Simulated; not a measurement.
A set of 12 reactions (ligand exchange), with CCSD(T)/CBS values in kJ/mol:

| reaction | ΔE |
| --- | --- |
| `N[Si](O)(F)Br` + HCl → `O[Si](F)(Cl)Br` + NH₃ | -23.7 |
| `O[SiH]1C=C1[SiH3]` + `[NH2][SbH][OH]` → `[OH][SbH][NH][SiH3]` + `O[SiH]1C=C1` | -45.0 |
| `F/C=C(\[SiH3])S` + `C[SiH](N)[AlH2]` → `C[SiH]([AlH2])N[SiH3]` + `F/C=C\S` | -79.7 |
| `O[SiH2]C[SiH](O)O` + `CNC` → `CN(C)[SiH2]O` + `C[SiH](O)O` | -49.1 |
| `O[Si](O)(O)N[Si](O)(O)O` + `O[SiH2]O` → `O[SiH2]O[Si](O)(O)O` + `N[Si](O)(O)O` | -49.5 |
| `C[SiH2]B(N)F` + HBr → `NB(F)Br` + `C[SiH3]` | -97.0 |
| `C[SiH]1CS1` + H₂Se → `[SeH][SiH]1CS1` + CH₄ | -68.4 |
| `[SiH3]P[SiH3]` + `[OH][Ga]([OH])[Br]` → `[OH][Ga]([Br])[O][SiH3]` + `[SiH3]P` | -70.0 |
| `F[Si](F)(Cl)[SiH](Cl)Cl` + HCl → `F[Si](F)(Cl)Cl` + `Cl[SiH2]Cl` | -108.0 |
| `[SiH3]C[SiH]1CO1` + `OC[TeH]` → `[SiH3]OC[TeH]` + `C[SiH]1CO1` | -81.7 |
| `[SiH3][SiH2][SiH2][SiH3]` + `OBO` → `OBO[SiH2][SiH3]` + `[SiH3][SiH3]` | -64.7 |
| `[GeH3][GeH3]` + `OB(O)O` → `OB(O)[O][GeH3]` + GeH₄ | 4.5 |

Gas-phase electronic energies from the program, PBE0-D4/def2-TZVP geometries. CBS: MP2 limit from def2 TZ/QZ plus the TZ coupled-cluster correction, frozen cores. This one scheme is used for every species. Double bonds are as drawn, so ΔE can hold a change between cis and trans. Functionals use def2-TZVPP. B3LYP here is the variant with VWN-RPA as its local correlation; programs differ in this. def2 core potentials past Kr. For Br, Ga, Ge, Sb, Se, Te outer-core shells are correlated without core-valence functions, which leaves a few kJ/mol of doubt a bond. Scalar relativity is left out up to krypton. One conformer a species, not always the lowest. Close contacts that the SMILES don't draw, and that count in the energies: H···Al 2.00 Å in `C[SiH]([AlH2])N[SiH3]`.

Problem. Give the mean, mean absolute and largest difference (level minus CCSD(T)/CBS, kJ/mol) for: PBE0-D4, B3LYP-D4, ωB97X-V, ωB97M-V, r2SCAN, PBE0, MP2/def2-TZVPP, SCS-MP2/def2-TZVPP, CCSD(T)/def2-TZVPP, HF/def2-QZVPP, SCS-MP2/def2-QZVPP, HF/CBS(def2), MP2/CBS(def2), CCSD/CBS(def2). (Estimate.)

Solution. The program gave:
```
             level   mean  mean absolute  largest
           PBE0-D4    6.6            7.3     17.4
          B3LYP-D4    0.8            2.4     10.0
           ωB97X-V    0.5            1.8     -5.7
           ωB97M-V   -0.4            2.1      5.6
            r2SCAN    1.0            2.5      5.7
              PBE0    5.8            6.2     13.7
    MP2/def2-TZVPP   -3.0            3.5     -8.8
SCS-MP2/def2-TZVPP   -4.8            5.6    -12.0
CCSD(T)/def2-TZVPP    0.0            1.8     -5.0
     HF/def2-QZVPP  -12.3           15.2    -32.4
SCS-MP2/def2-QZVPP   -5.1            5.4    -11.6
      HF/CBS(def2)  -12.5           15.3    -32.7
     MP2/CBS(def2)   -3.0            3.3     -9.4
    CCSD/CBS(def2)   -1.3            1.9     -4.6
```

The largest T1 diagnostic in the set is 0.014, for `[NH2][SbH][OH]` (customary mark 0.02).

CCSD(T)/CBS is a level of theory with its own doubt, and the functionals carry their triple-zeta basis error, so these figures describe this set and don't rank the functionals.

Wall times of runs on species here (2 to 16 atoms): PBE0-D4/def2-TZVPP single point (47 runs), 0.2 to 11 s each on 2 to 4 threads, plus one NVIDIA H100 GPU for 5 of the runs; B97M-V/def2-TZVPP single point (35 runs), 0.7 to 16 s each on 2 to 4 threads, plus one NVIDIA H100 GPU for 2 of the runs; CCSD(T)/def2-QZVPP single point (12 runs), 0.95 to 89 s each on 2 threads, plus one NVIDIA H100 GPU for 6 of the runs; wB97M-V/def2-TZVPP single point (47 runs), 0.8 to 23 s each on 2 to 4 threads, plus one NVIDIA H100 GPU for 5 of the runs; PBE0-D4/def2-TZVP relaxation (47 runs), 0.65 s to 3.1 min each on 2 to 4 threads, plus one NVIDIA H100 GPU for 7 of the runs; PBE0-D4/def2-TZVP vibrational analysis (34 runs), 1.5 s to 4.1 min each on 2 to 4 threads, plus one NVIDIA H100 GPU for 3 of the runs. They ran on various AMD EPYC, Arm Neoverse and Intel Xeon processors (where recorded). Some hosts and some GPUs were shared, and the program was a development build.
